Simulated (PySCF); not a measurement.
# TiCp*Br3: computed shieldings and shifts

TiCp*Br3, C10H15Br3Ti, point group C1.

Geometry (Å), atoms numbered from 1 in this order:
```xyz
29

Ti    0.1001    0.0055   -1.6694
C    -1.4791   -2.2703    0.3999
C    -0.6734   -1.0224    0.2916
C     0.7476   -0.9369    0.3550
C     1.6800   -2.1009    0.3837
C     1.1048    0.4440    0.4003
C     2.4710    1.0050    0.6007
C    -0.0934    1.2102    0.3242
C    -0.1680    2.6961    0.4179
C    -1.1925    0.3032    0.2411
C    -2.6377    0.6591    0.1438
H    -1.6674   -2.4913    1.4641
H    -0.9602   -3.1316   -0.0400
H    -2.4490   -2.1740   -0.1049
H     2.6877   -1.8147    0.0565
H     1.3315   -2.9033   -0.2823
H     1.7530   -2.5180    1.4017
H     2.6135    1.9374    0.0377
H     2.6286    1.2268    1.6695
H     3.2497    0.3030    0.2783
H     0.6508    3.1792   -0.1328
H    -0.0942    3.0078    1.4732
H    -1.1118    3.0814    0.0128
H    -2.7738    1.6744   -0.2500
H    -3.1189    0.6057    1.1343
H    -3.1725   -0.0293   -0.5261
Br    2.3011   -0.0061   -2.5527
Br   -0.9244    1.8520   -2.7455
Br   -0.9226   -1.8344   -2.7522
```

GIAO calculations in PySCF 2.14 on the PBE0-D3(BJ)/def2-SVP structure: isolated species, non-relativistic, equivalent atoms averaged; basis pcSseg-1 (pcSseg-2 on Ti).

Q: Give the isotropic shieldings (ppm) with PBE0.

A: 
```json
{"atoms": "Br27/Br28/Br29", "environment": "bromine bonded to Ti", "PBE0": "1203"}
{"atoms": "Ti1", "environment": "Ti bonded to 5 C, 3 Br", "PBE0": "-934"}
{"atoms": "C3/C4/C6/C8/C10", "environment": "carbon bonded to 3 C, Ti", "PBE0": "46.0"}
{"atoms": "C2/C5/C7/C9/C11", "environment": "carbon bonded to C, 3 H", "PBE0": "166.9"}
{"atoms": "H12/H13/H14/H15/H16/H17/H18/H19/H20/H21/H22/H23/H24/H25/H26", "environment": "hydrogen on a carbon bonded to C", "PBE0": "28.92"}
{"atoms": "HOMO–LUMO gap (eV)", "environment": "–", "PBE0": "4.49"}
```

Q: And the chemical shifts, against references computed in the same way?

A: 
```
                                                      atoms  nucleus, reference   PBE0
                                             Br27/Br28/Br29           79Br, HBr   1382
                                                        Ti1         49Ti, TiCl4     -6
                                            C3/C4/C6/C8/C10            13C, TMS  138.4
                                            C2/C5/C7/C9/C11            13C, TMS   17.5
H12/H13/H14/H15/H16/H17/H18/H19/H20/H21/H22/H23/H24/H25/H26             1H, TMS   2.35
```

Relativistic effects, spin–orbit coupling among them, are left out; they matter for Br and for the light atoms bonded to it. The averaged Br atoms aren't alike in the static structure (σ from 1191 to 1210 ppm); the average presumes fast exchange among these sites.

Cost: the PBE0/pcSseg-1 Ti:pcSseg-2 NMR shielding run behind this (29 atoms in its input) took 3 min (wall time) on 2 threads of Intel Xeon 6975P-C, with a peak memory of 4.8 GiB. The host was shared with other jobs, which can slow a run.
